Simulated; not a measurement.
Values are calculated unless marked as measured or tabulated.
All-electron atom: Cm in [Hg] 5f7.25 6p5.75 6d1 7s2 (fractional occupations, a model configuration).

Code: a radial shooting solver on a logarithmic mesh with Libxc functionals. Model: scalar-relativistic Kohn-Sham, exchange-only B88, spin-unpolarised, spherical densities, point nucleus.

Energy parts (hartree):
part                   energy
total             -31221.5556
kinetic            37517.9167
electron-nucleus  -79763.7700
Hartree            11530.3004
exchange            -506.0027

Orbitals (lengths in bohr, moments of r in powers of bohr; r(max) is where P^2 peaks; r(90%) holds 90 % of the orbital's charge):
| orbital | occ. | eigenvalue (hartree) | <r^2> | <r^4> | r(90%) | r(max) |
|---|---|---|---|---|---|---|
| 1s | 2 | -4740.483 | 0.0002308 | 1.547e-07 | 0.0238 | 0.007486 |
| 2s | 2 | -901.1254 | 0.003430 | 0.00002074 | 0.0840 | 0.04511 |
| 2p | 6 | -735.9217 | 0.003148 | 0.00001985 | 0.0830 | 0.03909 |
| 3s | 2 | -230.6728 | 0.02199 | 0.0007305 | 0.204 | 0.1281 |
| 3p | 6 | -185.3251 | 0.02404 | 0.0009044 | 0.215 | 0.1321 |
| 3d | 10 | -148.7889 | 0.02010 | 0.0007023 | 0.203 | 0.1082 |
| 4s | 2 | -60.28830 | 0.1006 | 0.01444 | 0.427 | 0.2846 |
| 4p | 6 | -45.51730 | 0.1190 | 0.02057 | 0.467 | 0.3065 |
| 4d | 10 | -31.62449 | 0.1291 | 0.02550 | 0.495 | 0.3092 |
| 4f | 14 | -17.22222 | 0.1250 | 0.02739 | 0.505 | 0.2663 |
| 5s | 2 | -13.69972 | 0.4195 | 0.2458 | 0.863 | 0.5846 |
| 5p | 6 | -9.03629 | 0.5379 | 0.4118 | 0.984 | 0.6522 |
| 5d | 10 | -4.39106 | 0.7355 | 0.8142 | 1.17 | 0.7313 |
| 6s | 2 | -2.01802 | 2.023 | 5.893 | 1.91 | 1.231 |
| 6p | 5.75 | -0.91633 | 3.216 | 15.74 | 2.45 | 1.486 |
| 5f | 7.25 | -0.20247 | 1.926 | 8.917 | 2.01 | 0.9194 |
| 7s | 2 | -0.14414 | 17.26 | 481.7 | 5.77 | 3.256 |
| 6d | 1 | -0.04860 | 14.22 | 484.9 | 5.57 | 2.285 |
| 7p | 0 | -0.02679 | 53.24 | 5452 | 10.5 | 5.080 |

The highest occupied level is 6d at -1.323 eV. Summed over all electrons, <r^2> = 101.0 bohr^2, which gives a Langevin (diamagnetic) susceptibility term of -80 x 10^-6 cm^3/mol. The density falls to 0.001 e/bohr^3 at r = 5.26 bohr.

The run behind this needed 0.35 s of wall time on one thread (processor not recorded).
